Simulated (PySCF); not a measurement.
These are B3LYP-D3(BJ)/def2-TZVP // PBE0-D4/def2-SVP (PySCF) values and carry that method's errors. Gas-phase values, no solvent. B3LYP has the VWN-RPA correlation part, as in Gaussian. Delta-SCF ions had no search for a lower state. 

Reference species (SMILES): `c12c(cccc2)ccc(Cl)c1[SiH3]` (neutral, multiplicity 1).

```yaml
HOMO: -6.36 eV
S1 oscillator strength: 0.026
dipole_moment: 2.09 D
vertical ionisation energy (Delta-SCF): 8.02 eV
```

Changed species: `[SiH3]c1cccc2cc(Cl)ccc12`.

Q: Predict the effect on the HOMO, S1 oscillator strength, dipole moment and vertical ionisation energy (Delta-SCF).

A: the HOMO falls by 0.06 eV, to -6.42 eV; the S1 oscillator strength is nearly the same; the dipole moment drops by 0.72 D, to 1.37 D; the vertical ionisation energy (Delta-SCF) increases by 0.05 eV, to 8.07 eV.
